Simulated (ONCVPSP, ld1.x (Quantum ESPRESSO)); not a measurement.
# Hardness and transferability of assorted potentials

Generated with ld1.x 7.5 (TM, RRKJ, ultrasoft, PAW), atompaw 4.2 or ONCVPSP 4.0.1. The cutoff is in Ry: for ld1.x and atompaw files where the sum of valence levels is converged to 10 mRy in a Bessel basis, for ONCV files where the hardest occupied wave has 1 mHa per electron of residual kinetic energy. The error is the largest all-electron minus pseudo excitation energy over each file’s own four to seven test configurations (ionisations up to +4, promotions, holes and added fractions of an electron), all of which were solved. The labels leave out finer settings (local radius, basis sizes, second energies), which also bear on the numbers. Spin-polarised tests are not counted. The rows are a selection from randomly drawn settings: files with unsolved tests, undetermined cutoffs or missed reference levels are left out.

A true bound ghost makes a file unfit for plane-wave use even where its test errors are small: the radial tests pick states by their node count and pass the ghost by.

| element | potential | cutoff (Ry) | largest error (meV) | bound ghosts |
| --- | --- | --- | --- | --- |
| Be | ONCV, LDA (Perdew-Zunger), scalar-relativistic, rc 0.70/0.65/0.70 (spd), local smoothed, core correction no, reference 1s2 2s2, qcut 16.6/12.9/13.7, projectors 3/3/2 | 212 | +3.9 | none |
| Ne | RRKJ, PBEsol, scalar-relativistic, rc 0.50/0.90 (sp), local smoothed, core correction yes, reference 2s2 2p5 | 300 | +432 | none |
| Se | RRKJ, PBE, fully relativistic, rc 1.60/1.95/1.65 (spd), local smoothed, core correction no, reference 4s2 4p4 | 35 | +51 | none |
| Br | ONCV, PBEsol, scalar-relativistic, rc 0.80/0.75/0.75/0.75 (spdf), local d, core correction yes, reference 3s2 3p6 3d10 4s2 4p4.5, qcut 14.4/20.7/21.2/13.5, projectors 2/2/0/2 | 364 | -5.3 | s, f |
| Cd | ONCV, PBE, scalar-relativistic, rc 1.25/1.00/1.60 (spd), local smoothed, core correction yes, reference 4s2 4p6 4d10 5s0.5, qcut 7.5/8.2/7.9, projectors 2/1/1 | 244 | +66 | none |
| Th | ONCV, LDA (Perdew-Wang 92), scalar-relativistic, rc 2.50/1.75/3.80/3.65 (spdf), local smoothed, core correction no, reference 6s2 6p6 6d2 7s1, qcut 4.8/3.8/3.6/3.5, projectors 2/1/2/2 | 109 | +825 | none |

(1) Fill in the row for Cd: ONCV, LDA (Perdew-Zunger), fully relativistic, rc 1.30/1.30/1.55 (spd), local smoothed, core correction no, reference 4s2 4p6 4d10, qcut 10.5/9/11.2, projectors 2/2/2.

Results:

(1) cutoff 77 Ry, largest error +3.3 meV, bound ghosts: none.

Time and hardware: 7 timed runs behind this took 1.5 to 11 s of wall time each (median 4 s), on one thread (processor not recorded).
